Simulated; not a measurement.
Reaction (ligand exchange at a W–C bond): `[CH3][W](=[NH])(=[NH])[F]` + H–F → `[NH]=[W](=[NH])([F])[F]` + CH₄

Isolated molecules relaxed with PBE0-D4/def2-TZVP; ΔE leaves out vibrations. CBS: MP2 limit from def2 TZ/QZ plus the TZ coupled-cluster correction, frozen cores. This one scheme is used for every species. DFT in def2-TZVPP. B3LYP here is the variant with VWN-RPA as its local correlation; programs differ in this. def2 core potentials past Kr. For W outer-core shells are correlated without core-valence functions, which leaves a few kJ/mol of doubt a bond. One conformer a species, not always the lowest.

```
           level  ΔE (eV)
     LDA (SPW92)    -1.36
          B97M-V    -1.59
          r2SCAN    -1.51
           B3LYP    -1.51
         r2SCAN0    -1.42
       CAM-B3LYP    -1.53
     HF/def2-SVP    -1.55
CCSD(T)/def2-SVP    -1.43
```

(1) What does CCSD(T)/CBS give? (Best estimate.)

Largest T1 diagnostic among the species: 0.020, so the coupled-cluster value is less sure than usual.

Answers

(1) Computed: -1.23 eV. The listed levels differ from it by -0.13, -0.36, -0.28, -0.28, -0.19, -0.30, -0.32, -0.20 eV.

In def2-TZVPP, CCSD(T) changes the Hartree–Fock value by +0.25 eV (the triples alone add +0.01 eV) and MP2 changes it by +0.29 eV. At CCSD(T), def2-SVP lies −0.20 eV from the extrapolated value and def2-TZVPP −0.02 eV.

CCSD(T)/CBS has its own doubt, a few kJ/mol and more with outer-core shells, so smaller differences from it don't rank the levels.

Wall-clock times of runs on species here (2 to 10 atoms): PBE0-D4/def2-TZVPP single point (4 runs), 0.15 to 3.5 s each; CCSD(T)/def2-SVP single point (4 runs), 0.15 to 16 s each; PBE0-D4/def2-TZVP relaxation (4 runs), 0.76 to 29 s each; CCSD(T)/def2-TZVPP single point (4 runs), 0.25 s to 6 min each. They ran on 2 to 4 threads of Arm Neoverse V1 (where recorded). Some hosts were shared, so the times are rough. The program was a development build.
